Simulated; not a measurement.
Question: The mean radii <r> (bohr) of the occupied orbitals of an atom or ion are listed with their occupations. Method: non-relativistic Kohn-Sham, LDA (Slater exchange, Perdew-Wang correlation), spin-polarised, spherical densities, point nucleus; computed with a radial shooting solver on a logarithmic mesh with Libxc functionals.

orbital  occ.      <r>
1s up       1  0.01412
1s down     1  0.01412
2s up       1  0.05877
2s down     1  0.05878
2p up       3  0.04947
2p down     3  0.04947
3s up       1   0.1447
3s down     1   0.1447
3p up       3   0.1367
3p down     3   0.1367
3d up       5   0.1177
3d down     5   0.1177
4s up       1   0.3008
4s down     1   0.3008
4p up       3   0.2980
4p down     3   0.2980
4d up       5   0.2896
4d down     5   0.2896
4f up       7   0.2687
4f down     7   0.2687
5s up       1   0.5956
5s down     1   0.5955
5p up       3   0.6122
5p down     3   0.6121
5d up       5   0.6543
5d down     5   0.6539
6s up       1    1.303
6s down     1    1.295
5f up       7   0.7901
5f down     7   0.7860
6p up       3    1.438
6p down     3    1.429
6d up       5    2.022
7s up       1    3.598
7s down     1    3.892

Name the element and its charge. Open shells, if any, are filled with parallel spins first.

Answer: Z = 107, bohrium, charge 0: Bh in [Rn] 5f14 6d5 7s2. The 1s radius gives Z: for a bare nucleus <r> = 1.5/Z, 0.01402 bohr for Z = 107, and screening makes it slightly larger (0.01412 here). The occupations add up to 107, and the charge is Z minus that.

Run time: the calculation behind this took 0.51 s of wall time on one thread (processor not recorded).
